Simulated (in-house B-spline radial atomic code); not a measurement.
## Th18+: [He] 2s2 (2p1/2)2 (2p3/2)3 3s2 3p6 3d10 4s2 4p6 4d10 4f14 5s2 5p6 5d5 (with a hole in an inner shell)

Level of theory: Dirac-Hartree-Fock, average of the jj configuration, Fermi nucleus of rms radius 5.7848 fm; calculated with a B-spline radial code for spherical atoms.

Effective charges: Z_r = [3n² - l(l+1)]/(2<r>) from the radius, Z_e = n√(-2ε) from the energy, and Slater's rules. Values are occupation-weighted means over j. An effective charge above Z reflects the relativistic contraction of the inner shells.

```json
{"shell": "1s", "electrons": "2", "ε (eV)": "-111210", "<r> (bohr)": "0.0141", "Z_r": "106.39", "Z_e": "90.41", "Slater": "89.70"}
{"shell": "2s", "electrons": "2", "ε (eV)": "-21251", "<r> (bohr)": "0.05826", "Z_r": "102.99", "Z_e": "79.04", "Slater": "86.20"}
{"shell": "2p", "electrons": "5", "ε (eV)": "-18454", "<r> (bohr)": "0.05336", "Z_r": "93.69", "Z_e": "73.66", "Slater": "86.20"}
{"shell": "3s", "electrons": "2", "ε (eV)": "-5717.9", "<r> (bohr)": "0.1508", "Z_r": "89.51", "Z_e": "61.50", "Slater": "79.60"}
{"shell": "3p", "electrons": "6", "ε (eV)": "-4833.8", "<r> (bohr)": "0.1534", "Z_r": "81.49", "Z_e": "56.55", "Slater": "79.60"}
{"shell": "3d", "electrons": "10", "ε (eV)": "-3919.1", "<r> (bohr)": "0.1405", "Z_r": "74.71", "Z_e": "50.92", "Slater": "69.85"}
{"shell": "4s", "electrons": "2", "ε (eV)": "-1753.9", "<r> (bohr)": "0.3275", "Z_r": "73.28", "Z_e": "45.42", "Slater": "63.25"}
{"shell": "4p", "electrons": "6", "ε (eV)": "-1453.4", "<r> (bohr)": "0.3481", "Z_r": "66.06", "Z_e": "41.34", "Slater": "63.25"}
{"shell": "4d", "electrons": "10", "ε (eV)": "-1102.4", "<r> (bohr)": "0.3621", "Z_r": "58.00", "Z_e": "36.01", "Slater": "51.85"}
{"shell": "4f", "electrons": "14", "ε (eV)": "-739.07", "<r> (bohr)": "0.3572", "Z_r": "50.39", "Z_e": "29.48", "Slater": "40.45"}
{"shell": "5s", "electrons": "2", "ε (eV)": "-654.05", "<r> (bohr)": "0.6723", "Z_r": "55.78", "Z_e": "34.67", "Slater": "33.35"}
{"shell": "5p", "electrons": "6", "ε (eV)": "-550.36", "<r> (bohr)": "0.7331", "Z_r": "49.79", "Z_e": "31.80", "Slater": "33.35"}
{"shell": "5d", "electrons": "5", "ε (eV)": "-427.74", "<r> (bohr)": "0.82", "Z_r": "42.07", "Z_e": "28.04", "Slater": "21.60"}
```

The least bound orbital is 5d5/2 at -424 eV, and it is also the most diffuse (<r> = 0.8278 bohr). The part-filled 2p shell lies below the filled 5p shell in orbital energy.

For the 1s electron the small component carries 12.1 % of the norm, the zero-frequency Breit interaction raises the level by 464.5 eV, self-energy by 320.5 eV, and vacuum polarisation lowers it by 77.37 eV.

Timing: the run behind this took 2 s of wall time on one thread (processor not recorded).
